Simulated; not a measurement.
Reactions of CH$_{7}$Al$_{2}$B, SMILES `C[BH][AlH][AlH2]`.

Computed with an electronic-structure code on PBE0-D4/def2-TZVP structures; ΔE is electronic, products minus reactants. CBS: MP2 limit from def2 TZ/QZ plus the TZ coupled-cluster correction, frozen cores. Double bonds are as drawn, so ΔE can hold a change between cis and trans. DFT in def2-TZVPP. For Se outer-core shells are correlated without core-valence functions, which leaves a few kJ/mol of doubt a bond. Scalar relativity is left out up to krypton. Each species was taken in one conformer, which may not be the lowest. Close contacts that the SMILES don't draw, and that count in the energies: S···B 2.13 Å in `CB[SiH](O)S`.

| reaction | ωB97X-V (kcal/mol) |
| --- | --- |
| `C[BH][AlH][AlH2]` + `O/C=N/CF` → `O/C=N/[CH2][AlH2]` + `C[BH][AlH][F]` | -52.8 |
| `C[BH][AlH][AlH2]` + `OC(F)[SeH]` → `[AlH2][AlH][SeH]` + `CBC(O)F` | -46.0 |
| `C[BH][AlH][AlH2]` + `C=C(O)S` → `O/C(S)=[CH]/[AlH2]` + `C[BH][AlH2]` | -5.2 |
| `C[BH][AlH][AlH2]` + `N[SiH](O)S` → `CB[SiH](O)S` + `[NH2][AlH][AlH2]` | -7.4 |
| `C[BH][AlH][AlH2]` + `OC[SiH](F)F` → `F[SiH](F)C[O][AlH2]` + `C[BH][AlH2]` | -32.5 |

(1) Give the CCSD(T)/CBS values in the same order. (Estimate.)

Largest T1 diagnostic: 0.013, for `O/C=N/CF`.

Results:

(1) The calculation gave: -56.0, -47.1, -4.5, -8.3, -32.1 kcal/mol.

Wall-clock times of runs on species here (7 to 12 atoms): PBE0-D4/def2-TZVPP single point (15 runs), 1 to 12 s each on 2 to 4 threads; PBE0-D4/def2-TZVP vibrational analysis (9 runs), 33 s to 5.5 min each on 2 threads. They ran on various AMD EPYC, Arm Neoverse and Intel Xeon processors. The hosts were shared with other jobs. The program was a development build.
